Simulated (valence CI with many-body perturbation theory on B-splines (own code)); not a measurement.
No87+: magnetic and hyperfine properties of the levels

Computed by configuration interaction combined with many-body perturbation theory (CI+MBPT): five valence electrons over a frozen Dirac-Fock core [Ne], a basis of 11 s, 11 p, 10 d, 8 f, 5 g, 2 h functions for each j, with the one-electron correlation potential Σ1 (screened to all orders), the two-electron term Σ2, the three-electron term Σ3, Breit, model QED; selected single and double excitations, second order for the rest, scaled by the run's own slope (own B-spline code, finite nucleus).

No measured spectrum was set against this ion. As an estimate, large intervals hold to a few tenths of a per cent, small ones and those within an open d or f shell to about a per cent. Among the levels kept, up to 3500 cm⁻¹ of a level comes from second order outside the variational space, and about a tenth of that is noise between levels of different J, which matters for small intervals.

A/g_I is the dipole constant over the nuclear g factor μ/I (μ in nuclear magnetons, uniformly magnetised nucleus), B/Q the quadrupole constant per barn. Both hold the static response of the core; the bare values leave it out. Large factors of s and p1/2 electrons are usually good to 5 to 10 %; those of open d and f shells near neutrality can be off by tens of per cent, and small factors of p3/2, d and f electrons come from cancelling terms and can be off by a factor of two or in sign, in half-filled shells by more. B is blank for J = 1/2, where it vanishes, and for nearly pure S terms. Energies count from the lowest level.

Levels are named by their leading jj configuration (3d3/2^4 stands for four electrons in 3d with j = 3/2), which in mixed levels can hold well under half, so a name can repeat and another be missing. Letters in brackets count levels of one name in rising energy.

```csv
Level,E (eV),g,A/g_I (MHz),A/g_I bare,B/Q (MHz/b),B/Q bare
(3s^2 3p1/2^2 3p3/2) J=3/2,0.0,1.312,663000,657000,1460000,1440000
(3s^2 3p1/2^2 3d3/2) J=3/2,349.3,0.769,358000,373000,267000,273000
(3s^2 3p1/2^2 3d5/2) J=5/2,726.4,1.176,134000,141000,240000,242000
(3s^2 3p1/2 3p3/2^2) J=3/2,1753.1,1.442,-1820000,-1790000,43700,43300
(3s^2 3p1/2 3p3/2^2) J=5/2,1768.7,1.170,3160000,3120000,-1310,-1270
(3s^2 3p1/2 3p3/2^2) J=1/2,1792.9,0.624,1.31e+07,1.29e+07,,
(3s 3p1/2^2 3p3/2^2) J=5/2,2053.7,1.418,6900000,6790000,144000,143000
(3s^2 3p1/2 3p3/2 3d3/2) J=3/2 [a],2083.9,1.077,-3200000,-3130000,-208000,-205000
(3s^2 3p1/2 3p3/2 3d3/2) J=5/2 [a],2095.5,0.956,2360000,2340000,-91700,-87000
(3s 3p1/2^2 3p3/2^2) J=1/2,2095.9,1.265,2.36e+07,2.32e+07,,
(3s^2 3p1/2 3p3/2 3d3/2) J=1/2 [a],2104.0,0.870,8810000,8680000,,
(3s^2 3p1/2 3p3/2 3d3/2) J=3/2 [b],2106.6,0.940,2020000,2000000,-662000,-658000
(3s^2 3p1/2 3p3/2 3d3/2) J=7/2,2112.2,0.988,2310000,2290000,1710000,1700000
(3s^2 3p1/2 3p3/2 3d3/2) J=5/2 [b],2163.3,1.125,-245000,-230000,1530000,1520000
(3s^2 3p1/2 3p3/2 3d3/2) J=1/2 [b],2186.3,1.664,1.08e+07,1.07e+07,,
(3s^2 3p1/2 3p3/2 3d3/2) J=3/2 [c],2193.6,1.185,-2120000,-2080000,63000,59900
(3s 3p1/2^2 3p3/2 3d3/2) J=5/2 [a],2398.1,1.216,5710000,5620000,443000,437000
(3s 3p1/2^2 3p3/2 3d3/2) J=3/2 [a],2400.5,1.183,1630000,1610000,73800,69000
(3s 3p1/2^2 3p3/2 3d3/2) J=1/2 [a],2405.7,2.224,1.71e+07,1.68e+07,,
(3s 3p1/2^2 3p3/2 3d3/2) J=7/2,2415.5,1.189,5250000,5170000,1690000,1680000
(3s 3p1/2^2 3p3/2 3d3/2) J=3/2 [b],2437.5,1.011,3650000,3600000,-687000,-679000
(3s^2 3p1/2 3d3/2^2) J=5/2,2440.4,0.794,315000,328000,488000,486000
(3s^2 3p1/2 3p3/2 3d5/2) J=7/2 [a],2451.8,1.289,-1080000,-1060000,1570000,1560000
(3s 3p1/2^2 3p3/2 3d3/2) J=1/2 [b],2457.6,0.535,6630000,6540000,,
(3s^2 3p1/2 3p3/2 3d5/2) J=9/2,2469.4,1.160,1760000,1740000,1690000,1680000
(3s^2 3p1/2 3p3/2 3d5/2) J=3/2 [a],2473.0,1.300,-2380000,-2340000,-580000,-573000
(3s^2 3p1/2 3p3/2 3d5/2) J=5/2 [a],2478.2,1.086,2500000,2470000,-1050000,-1030000
(3s 3p1/2^2 3p3/2 3d3/2) J=5/2 [b],2481.6,0.862,-230000,-210000,622000,621000
(3s^2 3p1/2 3p3/2 3d5/2) J=5/2 [b],2500.8,1.283,-1190000,-1160000,-60700,-58000
(3s^2 3p1/2 3p3/2 3d5/2) J=7/2 [b],2507.0,1.123,2120000,2090000,-142000,-137000
(3s^2 3p1/2 3p3/2 3d5/2) J=3/2 [b],2520.8,0.926,4160000,4100000,140000,140000
(3s^2 3p1/2 3p3/2 3d5/2) J=1/2,2524.4,1.214,-4410000,-4330000,,
(3s^2 3p1/2 3d3/2^2) J=1/2,2540.9,0.623,1.26e+07,1.24e+07,,
(3s^2 3p1/2 3d3/2^2) J=3/2,2550.0,0.805,-2080000,-2030000,-140000,-138000
(3s 3p1/2^2 3p3/2 3d5/2) J=9/2,2751.6,1.311,4060000,4000000,1680000,1670000
(3s 3p1/2^2 3d3/2^2) J=3/2,2759.0,0.498,-6340000,-6210000,3980,4300
(3s 3p1/2^2 3d3/2^2) J=5/2,2774.9,1.021,7030000,6920000,-185,-316
(3s 3p1/2^2 3p3/2 3d5/2) J=5/2,2779.3,1.340,6320000,6220000,-812000,-803000
(3s 3p1/2^2 3p3/2 3d5/2) J=7/2 [a],2789.4,1.257,2630000,2600000,673000,670000
(3s 3p1/2^2 3p3/2 3d5/2) J=3/2 [a],2796.3,1.100,-4300000,-4210000,-802000,-794000
```

A run of the calculation behind this took 2.4 min of wall time on one thread of Arm Neoverse V1. The host was shared with other jobs, which can slow a run.
